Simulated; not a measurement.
## Ligand exchange: Y(CH3)3 + CH5BO3 → Y(CH3)2(OH) + C2H7BO2

Species: Y(CH3)3, singlet; CH5BO3 `COB(O)O`, singlet; Y(CH3)2(OH), singlet; C2H7BO2 `COB(C)O`, singlet. The partners trade CH3 for OH: Y–CH3 and B–OH bonds give way to Y–OH and B–CH3.

Shapes, held fixed at every level: PBE0-D4/def2-TZVP. Flexible molecules stand in one conformer, not always the lowest. Programs: an electronic-structure code. Electronic energies: no zero-point or thermal term.

```json
{"level": "SPW92/def2-TZVPP", "kind": "LDA", "ΔE (kJ/mol)": "-80.7", "less CCSD(T)/def2-TZVPP": "+2.6", "core time (sum over the molecules)": "17 s"}
{"level": "BHLYP-D4/def2-TZVPP", "kind": "global hybrid", "ΔE (kJ/mol)": "-80.9", "less CCSD(T)/def2-TZVPP": "+2.4", "core time (sum over the molecules)": "38 s"}
{"level": "PBE0-D4/def2-TZVPP", "kind": "global hybrid", "ΔE (kJ/mol)": "-79.6", "less CCSD(T)/def2-TZVPP": "+3.7", "core time (sum over the molecules)": "35 s"}
{"level": "wB97M-V/def2-TZVPP", "kind": "range-separated hybrid", "ΔE (kJ/mol)": "-85.4", "less CCSD(T)/def2-TZVPP": "-2.1", "core time (sum over the molecules)": "2.3 min"}
{"level": "CCSD(T)/def2-SVP", "kind": "coupled cluster or CI", "ΔE (kJ/mol)": "-96.9", "less CCSD(T)/def2-TZVPP": "-13.6", "core time (sum over the molecules)": "77 s"}
{"level": "CCSD/def2-TZVPP", "kind": "coupled cluster or CI", "ΔE (kJ/mol)": "-81.9", "less CCSD(T)/def2-TZVPP": "+1.4", "core time (sum over the molecules)": "–"}
{"level": "CCSD(T)/def2-TZVPP", "kind": "coupled cluster or CI", "ΔE (kJ/mol)": "-83.3", "less CCSD(T)/def2-TZVPP": "0.0", "core time (sum over the molecules)": "31 min"}
```

The highest level, CCSD(T)/def2-TZVPP, gives ΔE = -83.3 kJ/mol; the levels span -96.9 to -79.6. The column of differences is taken from that level and isn't an error. No measured value is set beside it here. For atoms past krypton def2 sets carry core potentials with scalar relativity. Outer-core shells of Y are correlated, in sets that cover them unevenly. Core time is wall time times threads, on shared x86 and Arm servers, and rough.

Cost: 27 timed runs behind this (inputs of 10 to 13 atoms) took 0.75 s to 2.8 min of wall time each (median 3.9 s), on 4 threads of various Arm Neoverse and Intel Xeon processors (where recorded). Of these: PBE0-D4/def2-TZVPP single point (4 runs), 1.5 to 2.6 s each; CCSD(T)/def2-SVP single point (4 runs), 2.9 to 7 s each; wB97M-V/def2-TZVPP single point (4 runs), 6 to 12 s each; CCSD(T)/def2-TZVPP single point (4 runs), 65 s to 2.8 min each. This isn't a like-for-like benchmark. Some hosts were shared with other jobs. The program was a development build.
